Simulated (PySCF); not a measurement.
The multiplicity was assumed; other spin states weren't computed. The geometry has D3h symmetry (within 0.05 Å) and had no frequency check at the DFT level, so a distortion to lower symmetry isn't ruled out.

B3LYP has the VWN-RPA correlation part, as in Gaussian. Excitations are Tamm–Dancoff values on a coarser integration grid. The basis has no diffuse functions, so Rydberg states are missing or too high.

# C6H12Ni with the pieces (SMILES) C=C (charge 0, multiplicity 1)

The numbers are results of B3LYP-D3(BJ)/def2-TZVP // r2SCAN-D4/def2-SVP (PySCF), not measurements.

The HOMO comes out as -5.60 eV, the dipole moment is 0.00 D and the LUMO comes out as 0.29 eV. The HOMO–LUMO gap comes out as 5.89 eV and the S1 excitation (TDA) comes out as 4.07 eV. The S1 oscillator strength is 0.000, the T1 excitation (TDA) is 3.47 eV and the S1–T1 gap (TDA) is 0.60 eV. The charge on the central atom (Mulliken) comes out as 0.12 e, the charge on the central atom (meta-Löwdin) is 0.56 e and the total energy comes out as -1744.3387 Ha. The cost is about 50 core-minutes (a rough figure).

```xyz
19

Ni     0.0000     0.0000     0.0000
C      1.8996     0.6967    -0.0064
C      1.8991    -0.6981    -0.0050
H      2.1179     1.2488     0.9148
H      2.1120     1.2470    -0.9300
H      2.1167    -1.2486     0.9173
H      2.1113    -1.2504    -0.9276
C     -1.5531     1.2967     0.0053
C     -0.3449     1.9937     0.0009
H     -2.1347     1.2076     0.9299
H     -2.1416     1.2076    -0.9149
H      0.0284     2.4556     0.9220
H      0.0218     2.4554    -0.9229
C     -0.3464    -1.9934     0.0016
C     -1.5541    -1.2955     0.0036
H      0.0250    -2.4551     0.9235
H      0.0214    -2.4560    -0.9214
H     -2.1375    -1.2058     0.9270
H     -2.1407    -1.2062    -0.9178
```
